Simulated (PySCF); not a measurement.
Species: C₄H₅BS.
Cartesian coordinates in Å at the PBE0-D3(BJ)/def2-SVP level; atoms count from 1:
```xyz
11
C4H5BS angstrom
B      2.2287    0.1465   -0.0091
C      0.7105    0.1747   -0.0762
C     -0.1871   -0.8889   -0.0281
C     -1.5395   -0.5027   -0.1179
C     -1.6761    0.8668   -0.2363
S     -0.1726    1.6617   -0.2370
H      2.7900   -0.9187    0.1007
H      2.8739    1.1669   -0.0642
H      0.1519   -1.9217    0.0709
H     -2.3858   -1.1904   -0.0982
H     -2.6051    1.4308   -0.3225
```

Computed with PySCF 2.14.0, density-fitted response routines, TDDFT wB97X-D/def2-SVPD, vertical, gas phase, core orbitals frozen in the response.

Ground-to-excited transition dipoles (e·a0, same axes as the geometry; the sign carries no meaning), for the states with f of 0.002 or more among the lowest 6:

```tsv
state	E (eV)	μx	μy	μz
S1	4.853	1.076	-0.559	0.092
S2	5.014	-1.041	-0.426	-0.010
S4	6.271	-0.008	0.015	0.169
S6	6.838	0.005	-0.009	-0.125
```

What oscillator strength does each state have?

f = (2/3) ΔE |μ|² with ΔE in hartree (27.2114 eV).

```
state  |μ|² (au)  |μ| (D)      f
   S1      1.479     3.09  0.176
   S2      1.266     2.86  0.155
   S4      0.029     0.43  0.004
   S6      0.016     0.32  0.003
```

The point group is Cs. Which irreducible representation does each state belong to?

From a totally symmetric ground state, an allowed state transforms like the component of the dipole operator along its μ. Polarised normal to the mirror plane, so A″: S4 and S6. Polarised in the mirror plane, so A′: S1 and S2.

Which bond between heavy atoms lies closest to the direction of the S1 transition dipole?

C3–C4, at 11° from it; next B1–C2 at 26°.

What angle do the transition dipoles of S1 and S2 make?

|cos θ| = |μa·μb| / (|μa| |μb|) = 0.65, so θ ≈ 50° (taken between 0 and 90°, since the signs are arbitrary).

What peak molar absorption coefficient would the strongest computed level give as a lone Gaussian band 0.3 eV wide at half height?

ε(max) = 2.175×10⁸ f / FWHM, with the width in cm⁻¹. S1: 2.175×10⁸ × 0.1759 / 2420 ≈ 16000 L mol⁻¹ cm⁻¹.

The TDDFT wB97X-D/def2-SVPD run behind this (11 atoms in its input) took 18 s (wall time) on one thread of Arm Neoverse V2, with a peak memory of 0.8 GiB. The host was shared with other jobs, which can slow a run.
